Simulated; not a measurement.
Results of a calculation; reference values are marked as such.
Question: Db, configuration [Rn] 5f14 6d3 7s2. Code: a radial shooting solver on a logarithmic mesh with Libxc functionals. Model: scalar-relativistic Kohn-Sham, BLYP, spin-polarised, spherical densities, finite nucleus; open shells are filled with parallel spins first (spin-orbit coupling, left out, can overturn this in heavy ions); Fermi nuclear charge, rms radius 5.96 fm (estimated from 0.836 A^(1/3) + 0.57 fm). Some entries of the table are withheld. Estimate them.

orbital  occ.  eigenvalue (eV)  r(max) (bohr)
1s down     1        -161640.1       0.006214
1s up       1        -161640.1       0.006214
2s up       1        -31901.44        0.03880
2s down     1        -31901.39        0.03880
2p up       3        -25005.16        0.03476
2p down     3        -25005.12        0.03476
3s up       1        -8384.435         0.1112
3s down     1        -8384.424         0.1112
3p up       3        -6524.170         0.1176
3p down     3        -6524.159         0.1176
3d up       5        -5233.537        0.09688
3d down     5        -5233.509        0.09688
4s up       1        -2298.306         0.2463
4s down     1        -2298.271         0.2463
4p up       3        -1694.393         0.2703
4p down     3        -1694.361         0.2703
4d up       5        -1202.554         0.2727
4d down     5        -1202.516         0.2727
4f up       7        -721.5542         0.2315
4f down     7        -721.5191         0.2315
5s up       1        -550.3898         0.4961
5s down     1        -550.3033         0.4961
5p up       3        -353.5270         0.5604
5p down     3        -353.4547         0.5604
5d up       5        -180.6977         0.6208
5d down     5        -180.6279         0.6208
6s up       1         -83.5472          1.022
6s down     1         -83.0771          1.021
6p up       3         -36.9260          1.252
6p down     3         -35.9840          1.247
5f up       7              (1)            (2)
5f down     7              (3)            (4)
7s up       1          -6.6111          2.616
7s down     1          -5.5766          2.659
6d up       3              (5)          1.842
6d down     0              (6)          1.839

Answer: 
(1) 5f up eigenvalue (eV): -23.0696
(2) 5f up r(max) (bohr): 0.7220
(3) 5f down eigenvalue (eV): -22.8164
(4) 5f down r(max) (bohr): 0.7216
(5) 6d up eigenvalue (eV): -3.2077
(6) 6d down eigenvalue (eV): -2.0164

Timing: the run behind this took 0.38 s (wall time) on one thread (processor not recorded).
